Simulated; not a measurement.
The gradient vanishes at this geometry of H6Si4 (point group C2).

```xyz
10

Si    -0.1526    -2.3367    -0.1535
Si     1.3366    -0.6119     0.4805
Si     0.0872     1.3405     0.0880
Si    -1.4004    -0.3662    -0.5452
H      1.9035    -0.8089    -0.9230
H      2.4733    -0.7455     1.4548
H     -0.3533     2.1709     1.2557
H      0.6413     2.2522    -0.9650
H     -1.9986    -0.6707     0.8258
H     -2.5373    -0.2238    -1.5180
```
Charge 0, spin multiplicity 1.

Q: A frequency calculation with PBE/def2-TZVP, restricted as run follows. What does it show?

A: First-order saddle, 217i cm⁻¹. Modes (cm⁻¹): 217i, 107, 229, 336, 363, 380, 404, 424, 433, 460, 522, 587 (the lowest ones). The lowest imaginary mode moves mainly H9, H5, H10, H6. Stepping along it and relaxing lowers the energy by 4.21 kcal/mol, and the point group is then C1 (minimum). Another start of this set ends 9.63 kcal/mol lower than the final point ([SiH]1=[SiH][SiH2][SiH2]1; C2v).
